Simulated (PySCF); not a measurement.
Species: [Cd(tn)2]2+, C6H20CdN4 (charge +2 and singlet state).
Cartesian coordinates in Å at the PBE0-D3(BJ)/def2-SVP level; atoms count from 1:
```
atom  x, y, z in Å
Cd1    0.128   -0.220   -0.193
N2     0.513   -0.174    2.047
C3     1.657    0.696    2.439
C4     2.968    0.323    1.764
C5     3.130    0.698    0.299
N6     2.356   -0.169   -0.632
H7    -0.314    0.116    2.576
H8     0.699   -1.124    2.381
H9     1.386    1.736    2.199
H10    1.785    0.647    3.532
H11    3.765    0.848    2.313
H12    3.190   -0.749    1.916
H13    4.196    0.650    0.029
H14    2.809    1.739    0.134
H15    2.736   -1.119   -0.582
H16    2.553    0.126   -1.593
N17   -1.222    1.375   -1.082
C18   -2.669    1.027   -1.031
C19   -3.007   -0.286   -1.721
C20   -2.629   -1.572   -1.002
N21   -1.172   -1.877   -1.046
H22   -1.089    2.288   -0.638
H23   -0.962    1.536   -2.060
H24   -2.969    0.991    0.028
H25   -3.249    1.840   -1.495
H26   -4.102   -0.304   -1.841
H27   -2.617   -0.291   -2.755
H28   -3.184   -2.412   -1.448
H29   -2.930   -1.522    0.056
H30   -0.906   -2.053   -2.020
H31   -1.012   -2.775   -0.580
```

Computed at PBE0/pcSseg-1 (def2-TZVP on Cd) (PySCF, non-relativistic but for the core potentials past Kr), with Q(14N) = 0.02044 b: N2, 14N (I = 1): χzz = -2.777 MHz, η = 0.184.

Question: Find the zero-field quadrupole resonance frequencies of 14N at N2.

Answer: From ν± = (3/4)|χ|(1 ± η/3) and ν0 = |χ|η/2: ν+ 2.210 MHz, ν− 1.954 MHz, ν0 0.256 MHz (nitrogen bonded to C, Cd and 2 H).

In a crystal, neighbours and librations shift these lines. No counter-ion or solvent screens the charge of this multiply charged ion. Atoms past krypton carry effective core potentials; spin–orbit coupling is left out. With a basis this small, the couplings can be 20 % off.

Run time: the PBE0/pcSseg-1 Cd:def2-TZVP NMR shielding run behind this (31 atoms in its input) took 2.2 min (wall time) on one thread of Arm Neoverse V2, with a peak memory of 2 GiB. The host was shared with other jobs.
